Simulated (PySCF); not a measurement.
The PySCF input:
```python
from pyscf import gto, scf

mol = gto.Mole()
mol.atom = '''
    C    -1.105249    0.383765    0.257970
    Si    0.559924   -0.234682   -0.119313
    H    -1.976585   -0.299779    0.265915
    H    -1.308828    1.404568   -0.061392
    H     1.697376    0.568600    0.251232
'''
mol.basis = 'sto-3g'
mol.charge = 0
mol.spin = 1
mol.verbose = 4
mol.build()

mf = scf.UHF(mol)
mf.kernel()
g = mf.nuc_grad_method()
grad = g.kernel()
```

### Question
Estimate the nuclear repulsion energy that HF/STO-3G, gradient run with PySCF returns for this input.

### Answer
42.9927 Eh

### Question
Predict the dipole moment from HF/STO-3G, gradient.

### Answer
0.13 D

The dipole moment belongs to the UHF state on which the SCF converged, which isn't shown to be the lowest. That state is strongly spin-contaminated: its ⟨S²⟩ of 1.21 is well above that of a pure doublet. The nuclear repulsion depends only on the geometry.
